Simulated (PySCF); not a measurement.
A PySCF script (with the pyscf-properties extension) for the NMR shieldings of `[SiH2]([C@@]1(F)[Se]C[C@@H](C)C1)F`, C5H10F2SeSi, on a GFN2-xTB geometry:

```python
import basis_set_exchange as bse
import numpy as np
from pyscf import gto, dft
from pyscf.prop import nmr

atoms = """
C    -2.423673    0.541094   -0.308167
C    -1.136873   -0.268174   -0.408341
C    -1.088560   -1.358846    0.654444
Se    0.798297   -1.936494    0.786872
C     1.329448   -0.314076   -0.253010
F     1.520789   -0.740316   -1.564516
Si    2.974013    0.450694    0.379250
F     3.056709    1.899485   -0.319188
C     0.111958    0.592337   -0.214220
H    -2.450174    1.305784   -1.080748
H    -3.288696   -0.105659   -0.434847
H    -2.494470    1.027483    0.662805
H    -1.078291   -0.731797   -1.398872
H    -1.703359   -2.222851    0.403700
H    -1.386309   -0.975686    1.633267
H     4.103698   -0.316312   -0.106924
H     2.870737    0.720372    1.803039
H     0.203774    1.346985   -0.997143
H     0.071177    1.095227    0.755138
"""
names = dict.fromkeys(["C", "Se", "F", "Si", "H"], "pcSseg-1")
basis = {el: gto.basis.parse(bse.get_basis(n, elements=[el], fmt="nwchem")) for el, n in names.items()}
mol = gto.M(atom=atoms, basis=basis, charge=0, verbose=0)
mf = dft.RKS(mol, xc="PBE0")
mf.grids.level = 2
mf.grids.alignment = dft.numint.BLKSIZE   # the property module wants whole blocks of grid points
mf.conv_tol = 1e-9
mf.kernel()

calc = nmr.RKS(mf)   # GIAO
C = mf.mo_coeff
Co = C[:, mf.mo_occ > 0]
resp = mf.gen_response(singlet=True, hermi=2)
def vind(x):   # induced exchange potential for any number of trial vectors
    d = np.einsum("pi,xij,qj->xpq", C, 2 * x.reshape(-1, C.shape[1], Co.shape[1]), Co, optimize=True)
    return np.einsum("xpq,pi,qj->xij", resp(d - d.transpose(0, 2, 1)), C, Co, optimize=True).ravel()
mo1, _ = nmr.rhf.solve_mo1(calc, with_cphf=vind)
sigma = calc.kernel(mo1)
for i, s in enumerate(sigma):   # ppm
    print("%2d %-2s %9.2f" % (i, mol.atom_pure_symbol(i), np.trace(s) / 3))
```

**Question.** What are the results?

**Answer.** 
```
 0 C     166.69
 1 C     144.94
 2 C     143.25
 3 Se   1320.50
 4 C      63.48
 5 F     340.75
 6 Si    348.44
 7 F     391.22
 8 C     133.57
 9 H      30.13
10 H      30.22
11 H      30.91
12 H      28.91
13 H      28.61
14 H      29.12
15 H      26.37
16 H      26.58
17 H      29.00
18 H      30.23
```

These numbers come from an equivalent density-fitted implementation of the same equations, which agrees with the script to about 0.01 ppm for H and up to a few tenths of a ppm for heavy atoms, so last digits may differ.

Relativistic effects, spin–orbit coupling among them, are left out; they matter for Se and for the light atoms bonded to it.

Size and cost of the density-fitted run: 234 basis functions, 69 s wall time on 1 thread of an Arm Neoverse V2, shared host; peak memory 1.1 GiB.
